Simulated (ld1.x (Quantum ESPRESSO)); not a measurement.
**astatine, TM semilocal: configuration errors across variants**

At (Z = 85), norm-conserving Troullier–Martins (semilocal form), made with ld1.x (Quantum ESPRESSO) 7.5 (PBE, scalar-relativistic). Core [Xe] 4f14, reference 5d10 6s2 6p5. Waves: 6s (bound): rc 1.60 bohr; 6p (bound): rc 2.30 bohr; 5d (bound): rc 1.10 bohr. Local part: the d channel. Core correction: none.

All-electron excitation energies from the reference (eV): (1) 5d10 6s2 6p4 10.484; (2) 5d10 6s2 6p3 29.187; (3) 5d10 6s2 6p2 56.813; (4) 5d10 6s2 6p4.5 4.267; (5) 5d9 6s2 6p6 34.747; (6) 5d9 6s2 6p5 46.369; (7) 5d10 6s2 6p5.3 -1.676.

A semilocal file is local in each channel, so a ghost entry of none says nothing of the separable form that plane-wave codes build from it.

Errors AE − PS in meV (a dash: test not solved or not reliable):

| change | (1) | (2) | (3) | (4) | (5) | (6) | (7) | bound ghosts |
| --- | --- | --- | --- | --- | --- | --- | --- | --- |
| base | -3.3 | -5.0 | -3.6 | -1.7 | -181 | -125 | +0.9 | none |
| core correction a·sin(br)/r model core inside 0.44 bohr | -3.3 | -6.1 | -9.8 | -1.7 | -225 | -166 | +0.9 | none |
| core correction a·sin(br)/r model core inside 0.58 bohr | -3.3 | -6.1 | -9.8 | -1.7 | -225 | -166 | +0.9 | none |
| core correction a·sin(br)/r model core inside 0.72 bohr | -3.3 | -6.1 | -9.9 | -1.7 | -225 | -166 | +0.9 | none |
| core correction a·sin(br)/r model core inside 0.94 bohr | -3.3 | -6.1 | -9.8 | -1.7 | -226 | -167 | +0.8 | none |
| core correction a·sin(br)/r model core inside 1.04 bohr | -3.4 | -6.1 | -9.7 | -1.7 | -225 | -166 | +0.8 | none |
| core correction a·sin(br)/r model core inside 1.22 bohr | -3.3 | -6.0 | -9.5 | -1.7 | -217 | -158 | +0.9 | none |
| core correction a·sin(br)/r model core inside 1.30 bohr | -3.3 | -5.9 | -9.4 | -1.7 | -212 | -153 | +0.9 | none |

Question: Give the same row for: core correction a·sin(br)/r model core inside 0.82 bohr.

Answer: -3.3, -6.1, -9.8, -1.7, -226, -167, +0.9; bound ghosts: none.

Cost: 9 timed runs behind this took 1.6 to 2.8 s of wall time each (median 1.6 s), on one thread (processor not recorded).
